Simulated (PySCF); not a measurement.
**Bonding in WCp(SiH3)(CO)3**

Compound: WCp(SiH3)(CO)3, C8H8O3SiW (singlet state).
Geometry (PBE0-D3(BJ)/def2-SVP, Å), atoms numbered from 1 in this order:
```
atom  x, y, z in Å
W1    -0.4204    0.0026   -0.3359
C2    -1.3566   -0.6657    1.6989
C3    -1.2964    0.7651    1.6904
C4     0.0741    1.1435    1.6711
C5     0.8599   -0.0447    1.6689
C6    -0.0246   -1.1603    1.6887
H7    -2.2611   -1.2703    1.7401
H8    -2.1465    1.4442    1.7257
H9     0.4616    2.1613    1.6681
H10    1.9483   -0.0922    1.6849
H11    0.2721   -2.2081    1.6995
Si12   1.9744   -0.0335   -1.3795
H13    2.7181   -1.2598   -0.9365
H14    2.7644    1.1451   -0.8881
H15    2.0216   -0.0050   -2.8729
C16   -0.1560    1.5801   -1.5123
O17    0.0007    2.5358   -2.1375
C18   -2.1639    0.0357   -1.3059
O19   -3.1848    0.0597   -1.8336
C20   -0.2016   -1.5808   -1.5167
O21   -0.0701   -2.5370   -2.1468
```

Bond orders from the PBE0/pcSseg-1 (def2-TZVP on W) density (PySCF). Geometry: PBE0-D3(BJ)/def2-SVP; no solvent, vibrations or thermal averaging. Atoms past krypton carry effective core potentials; spin–orbit coupling is left out.

Q: Set the Mayer orders of the bonds between heavy atoms beside their lengths.

A: 
```tsv
bond	length (Å)	Mayer order
W1–C2	2.337	0.343
W1–C3	2.335	0.340
W1–C4	2.361	0.319
W1–C5	2.379	0.306
W1–C6	2.368	0.311
W1–Si12	2.613	0.694
W1–C16	1.986	1.147
W1–C18	1.995	1.085
W1–C20	1.987	1.144
C2–C3	1.432	1.172
C2–C6	1.421	1.235
C3–C4	1.422	1.231
C4–C5	1.425	1.201
C5–C6	1.424	1.205
C16–O17	1.153	2.085
C18–O19	1.150	2.110
C20–O21	1.153	2.086
```

Bonds between the same two heavy elements. C–W: lowest W1–C5 (0.306, 2.379 Å), highest W1–C16 and W1–C20 (1.147, 1.986 Å). C–C: lowest C2–C3 (1.172, 1.432 Å), highest C2–C6 (1.235, 1.421 Å). C–O: lowest C16–O17 and C20–O21 (2.085, 1.153 Å), highest C18–O19 (2.110, 1.150 Å). Bonds named together lie within 0.004.

Q: And the bonds to hydrogen?

A: C–H: 0.97 to 0.98 (5 bonds); H–Si: 0.92 to 0.94 (3 bonds).

Q: Sum the orders of all bonds at each heavy atom with more than one neighbour.

A: W1 5.689, C2 3.727, C3 3.721, C4 3.725, C5 3.680, C6 3.726, Si12 3.473, C16 3.232, C18 3.195, C20 3.230. Orders between atoms that aren't bonded are not in these sums.

Mayer orders depend on the basis set.

Time and hardware: the PBE0/pcSseg-1 W:def2-TZVP NMR shielding run behind this (21 atoms in its input) took 45 s of wall time on 2 threads of AMD EPYC 9R45, with a peak memory of 2.5 GiB. The host was shared with other jobs, which can slow a run.
